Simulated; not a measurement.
The same redistribution along the group B, Al, Ga, In.

Program: an electronic-structure code. Geometries: PBE0-D4/def2-TZVP. ΔE: electronic, gas phase. CCSD(T)/CBS is the MP2 limit (def2-TZVPP, def2-QZVPP) plus CCSD(T) − MP2 in def2-TZVPP, frozen cores. DFT in def2-TZVPP. Elements past krypton have def2 core potentials. For Ga, In outer-core shells are correlated without core-valence functions, which leaves a few kJ/mol of doubt a bond. Scalar relativity is left out up to krypton. One conformer a species, not always the lowest.

```
                                                                     reaction  ωB97M-V (kcal/mol)  revPBE-D4 (kcal/mol)
                  `O=C=NB(Cl)Cl` + `CO[SiH2]F` → `COB(Cl)Cl` + `O=C=N[SiH2]F`                -6.9                  -5.5
`O=C=[N][Al]([Cl])[Cl]` + `CO[SiH2]F` → `C[O][Al]([Cl])[Cl]` + `O=C=N[SiH2]F`                 4.2                   3.8
`O=C=[N][Ga]([Cl])[Cl]` + `CO[SiH2]F` → `C[O][Ga]([Cl])[Cl]` + `O=C=N[SiH2]F`                 7.6                   6.1
`O=C=[N][In]([Cl])[Cl]` + `CO[SiH2]F` → `C[O][In]([Cl])[Cl]` + `O=C=N[SiH2]F`                11.4                   8.7
```

Question: Give the CCSD(T)/CBS values in the same order. (Best estimate.)

Answer: the program gave: -7.0, 4.3, 7.6, 11.2 kcal/mol.

Largest T1 diagnostic: 0.015, for `O=C=[N][In]([Cl])[Cl]`.

Wall times of runs on species here (6 to 9 atoms): revPBE-D4/def2-TZVPP single point (10 runs), 1.3 to 8.5 s each; PBE0-D4/def2-TZVP vibrational analysis (10 runs), 69 s to 2.5 min each. They ran on 2 to 4 threads of various Arm Neoverse and Intel Xeon processors (where recorded). Some hosts were shared with other jobs. The program was a development build.
